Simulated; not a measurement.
The mean radii <r> (bohr) of the occupied orbitals of an atom or ion are listed with their occupations. Calculated with a radial shooting solver on a logarithmic mesh with Libxc functionals: scalar-relativistic Kohn-Sham, LDA (Slater exchange, VWN5 correlation), spin-polarised, spherical densities, point nucleus.

| orbital | occ. | <r> |
|---|---|---|
| 1s down | 1 | 0.009899 |
| 1s up | 1 | 0.009899 |
| 2s down | 1 | 0.04165 |
| 2s up | 1 | 0.04165 |
| 2p down | 3 | 0.04207 |
| 2p up | 3 | 0.04207 |
| 3s down | 1 | 0.1088 |
| 3s up | 1 | 0.1088 |
| 3p down | 3 | 0.1187 |
| 3p up | 3 | 0.1187 |
| 3d down | 5 | 0.1095 |
| 3d up | 5 | 0.1095 |
| 4s down | 1 | 0.2324 |
| 4s up | 1 | 0.2324 |
| 4p down | 3 | 0.2614 |
| 4p up | 3 | 0.2614 |
| 4d down | 5 | 0.2699 |
| 4d up | 5 | 0.2699 |
| 4f down | 7 | 0.2565 |
| 4f up | 7 | 0.2565 |
| 5s down | 1 | 0.4592 |
| 5s up | 1 | 0.4592 |
| 5p down | 3 | 0.5331 |
| 5p up | 3 | 0.5331 |
| 5d down | 5 | 0.6029 |
| 5d up | 5 | 0.6029 |
| 6s down | 1 | 0.9459 |
| 6s up | 1 | 0.9459 |
| 5f down | 7 | 0.7305 |
| 5f up | 7 | 0.7305 |
| 6p down | 3 | 1.198 |
| 6p up | 3 | 1.198 |
| 6d up | 5 | 1.798 |
| 6d down | 5 | 1.798 |
| 6f up | 1 | 17.05 |

Name the element and its charge. Open shells, if any, are filled with parallel spins first.

Answer. Z = 111, roentgenium, charge 0: Rg in [Rn] 5f14 6d10 6f1. The 1s radius gives Z: for a bare nucleus <r> = (2 gamma + 1)/(2Z) with gamma = sqrt(1 - (Z/c)^2), 0.009788 bohr for Z = 111, and screening makes it slightly larger (0.009899 here). The occupations add up to 111, and the charge is Z minus that.

Time and hardware: the calculation behind this took 0.38 s on one thread (processor not recorded).
